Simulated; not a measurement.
Mulliken charges of `C=C([SeH])BF` from r2SCAN/def2-TZVPP (PBE0-D4/def2-TZVP geometry).

| atom | x (Å) | y (Å) | z (Å) | charge (e) |
| --- | --- | --- | --- | --- |
| C1 | 0.563 | 0.933 | 0.995 | -0.127 |
| C2 | -0.102 | 0.011 | 0.289 | -0.100 |
| Se3 | -1.515 | -0.993 | 1.073 | -0.024 |
| B4 | 0.315 | -0.209 | -1.180 | 0.304 |
| F5 | -0.297 | -1.104 | -1.940 | -0.252 |
| H6 | 0.351 | 1.168 | 2.034 | 0.081 |
| H7 | 1.364 | 1.491 | 0.522 | 0.093 |
| H8 | -1.797 | -1.768 | -0.139 | 0.061 |
| H9 | 1.206 | 0.426 | -1.671 | -0.038 |

Q: By hand: the dipole of these point charges (1 e Å = 4.8032 D).

A: Σ q r = (0.146, 0.228, 0.217) e Å, of length 0.347 e Å = 1.67 D.

Q: How does the dipole of the full density compare? (Best estimate.)

A: the program gave: (0.135, 0.163, 0.085) e Å, 1.10 D; the point charges give 1.52 times that, at 18° from its direction.

Point charges leave out the atoms' own dipoles, such as those of lone pairs, and Mulliken's split depends on the basis, so the two needn't agree.

Wall-clock times of runs on this molecule (9 atoms): PBE0-D4/def2-TZVPP single point, 3 s; PBE0-D4/def2-TZVP relaxation, 28 s; PBE0-D4/def2-TZVP vibrational analysis, 2.3 min. They ran on 4 threads of Arm Neoverse V1. The hosts were shared, and the program was a development build.
